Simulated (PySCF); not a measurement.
**Relatives of 1,1,1-trifluoropropane: C–C bond dissociation enthalpy (kJ/mol), weakest such bond computed**

Computed at M06-2X/def2-TZVP // PBE0-D3(BJ)/def2-SVP with PySCF (density fitting, grid level 3). Enthalpies at 298.15 K use unscaled GFN2-xTB harmonic frequencies. These were taken at the GFN2-xTB minima.

Starting point: 1,1,1-trifluoropropane, `CCC(F)(F)F` (C3H5F3), 395 (CH3• + `[CH2]C(F)(F)F`).

```jsonl
{"molecule": "trifluoroacetamide, NC(=O)C(F)(F)F (C2H2F3NO)", "value": "368", "change": "-27", "site or products": "N[C]=O + F[C](F)F"}
{"molecule": "FC(F)(F)[C@@H]1CO1 (C3H3F3O)", "value": "430", "change": "36", "site or products": "F[C](F)F + [CH]1CO1"}
{"molecule": "2,3,3,3-tetrafluoropropene, C=C(F)C(F)(F)F (C3H2F4)", "value": "444", "change": "49", "site or products": "C=[C]F + F[C](F)F"}
```

Gas phase, one low conformer a species, no spin-orbit coupling; the best conformer of a species may have been missed, which can turn small differences round.

**Question.** How does the value change on going from the starting point to 421-48-7, `C[C@@H](F)C(F)(F)F` (C3H4F4)?

**Answer.** It rises by 7 to 402 (CH3• + `F[CH]C(F)(F)F`).

Differences come from unrounded values, so a last digit can differ from that of the printed terms.

Run times: 5 timed runs behind this (inputs of 9 to 11 atoms) needed 5.5 to 8.4 min of wall time each (median 7 min), on one thread of various Arm Neoverse and Intel Xeon processors. The hosts were shared with other jobs, which can slow a run.
